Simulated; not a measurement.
Consider the formal hydrolysis of the Al–C bond: `B[CH2][Al]([CH3])[SiH3]` + H₂O → `[CH3][Al]([OH])[SiH3]` + `BC`.

Isolated molecules relaxed with PBE0-D4/def2-TZVP; ΔE leaves out vibrations. CCSD(T)/CBS is the MP2 limit (def2-TZVPP, def2-QZVPP) plus CCSD(T) − MP2 in def2-TZVPP, frozen cores. This one scheme is used for every species. Functionals use def2-TZVPP. B3LYP here is the variant with VWN-RPA as its local correlation; programs differ in this. HSE06 is defined as in plane-wave codes. One conformer a species, not always the lowest.

```tsv
level	ΔE (kcal/mol)	difference from CCSD(T)/CBS
LDA (SPW92)	-22.2	2.1
PBE-D4	-22.4	1.9
revPBE-D4	-22.0	2.3
BLYP-D4	-25.7	-1.4
r2SCAN-D4	-25.1	-0.8
B97M-V	-26.2	-1.9
PBE0-D4	-22.9	1.4
B3LYP-D4	-26.1	-1.8
r2SCANh-D4	-25.1	-0.8
r2SCAN0-D4	-25.1	-0.8
HSE06-D4	-22.8	1.5
BHLYP-D4	-27.3	-3.0
CAM-B3LYP-D4	-27.4	-3.1
ωB97X-V	-26.1	-1.8
ωB97M-V	-25.1	-0.8
B2PLYP	-27.4	-3.1
revPBE	-24.1	0.2
BLYP	-28.0	-3.7
r2SCAN	-25.6	-1.3
PBE0	-24.1	0.2
B3LYP	-28.0	-3.7
r2SCANh	-25.6	-1.3
r2SCAN0	-25.6	-1.3
HSE06	-24.0	0.3
CAM-B3LYP	-28.7	-4.4
LC-ωPBE	-25.8	-1.5
RPA@PBE/def2-TZVPP	-24.5	-0.2
HF/def2-SVP	-32.0	-7.7
MP2/def2-SVP	-27.2	-2.9
CCSD/def2-SVP	-27.7	-3.4
HF/def2-TZVPP	-31.6	-7.3
MP2/def2-TZVPP	-24.9	-0.6
SCS-MP2/def2-TZVPP	-26.5	-2.2
CCSD/def2-TZVPP	-26.0	-1.7
HF/def2-QZVPP	-31.7	-7.4
MP2/def2-QZVPP	-24.6	-0.3
SCS-MP2/def2-QZVPP	-26.3	-2.0
HF/CBS(def2)	-31.7	-7.4
MP2/CBS(def2)	-24.4	-0.1
CCSD/CBS(def2)	-25.5	-1.2
CCSD(T)/CBS	-24.3	0
```

Largest T1 diagnostic among the species: 0.013.

Leaving LDA and LC-ωPBE aside and taking each functional with its dispersion term where it has one, the values spread over 5.4 kcal/mol, from CAM-B3LYP-D4 to revPBE-D4. LDA lies +1.4 kcal/mol from PBE without D4. From BLYP to BHLYP (50 % exact exchange), in def2-TZVPP and without D4, ΔE moves by −1.1 kcal/mol. At CCSD(T), def2-SVP lies −2.5 kcal/mol from the extrapolated value and def2-TZVPP −0.5 kcal/mol.

CCSD(T)/CBS has its own doubt, a few kJ/mol and more with outer-core shells, so smaller differences from it don't rank the levels.

Wall-clock times of runs on species here (3 to 15 atoms): revPBE-D4/def2-TZVPP single point (4 runs), 0.2 to 2.4 s each; BLYP-D4/def2-TZVPP single point (4 runs), 0.2 to 2.6 s each; LC-wPBE/def2-TZVPP single point (3 runs), 1.5 to 3.3 s each; r2SCAN0-D4/def2-TZVPP single point (4 runs), 0.4 to 6 s each; wB97M-V/def2-TZVPP single point (4 runs), 0.55 to 13 s each; CCSD(T)/def2-TZVPP single point (4 runs), 0.3 s to 11 min each. They ran on 2 to 4 threads of AMD EPYC 7B13 or Intel Xeon Platinum 8488C (where recorded). Some hosts were shared, and the program was a development build.
